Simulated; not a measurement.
Reactions of CH6ClNOSi (`N[SiH](O)CCl`).

Calculated with an electronic-structure code (gas phase, PBE0-D4/def2-TZVP geometries, no zero-point term in ΔE). CCSD(T)/CBS is the MP2 limit (def2-TZVPP, def2-QZVPP) plus CCSD(T) − MP2 in def2-TZVPP, frozen cores. This one scheme is used for every species. DFT in def2-TZVPP. B3LYP here is the variant with VWN-RPA as its local correlation; programs differ in this. Each species was taken in one conformer, which may not be the lowest.

| reaction | B3LYP-D4 (kJ/mol) | ωB97X-V (kJ/mol) | MP2/CBS(def2) (kJ/mol) |
| --- | --- | --- | --- |
| `N[SiH](O)CCl` + HCl → `N[SiH](O)Cl` + `CCl` | -111 | -112 | -115 |
| `N[SiH](O)CCl` + H₂S → `N[SiH](S)CCl` + H₂O | 43 | 44 | 34 |
| `N[SiH](O)CCl` + `C=O` → `N[SiH](C=O)CCl` + H₂O | 124 | 125 | 126 |
| `N[SiH](O)CCl` + `N[SiH](O)Cl` → `N[Si@H](Cl)O[Si@@H](N)O` + `CCl` | -136 | -131 | -133 |
| `N[SiH](O)CCl` + `N[SiH](F)S` → `N[Si@H](F)S[Si@@H](N)O` + `CCl` | -82 | -77 | -84 |

Task: Give the CCSD(T)/CBS values in the same order. (Estimate.)

Result: The calculation gave: -110, 39, 123, -133, -79 kJ/mol.

Largest T1 diagnostic: 0.015, for `C=O`.

Wall times of runs on species here: PBE0-D4/def2-TZVP relaxation (12 runs), 0.6 to 52 s each. They ran on 2 to 4 threads of various AMD EPYC and Arm Neoverse processors (where recorded), plus one NVIDIA H100 GPU for 3 of the runs. Some shared hosts and GPUs; development build.
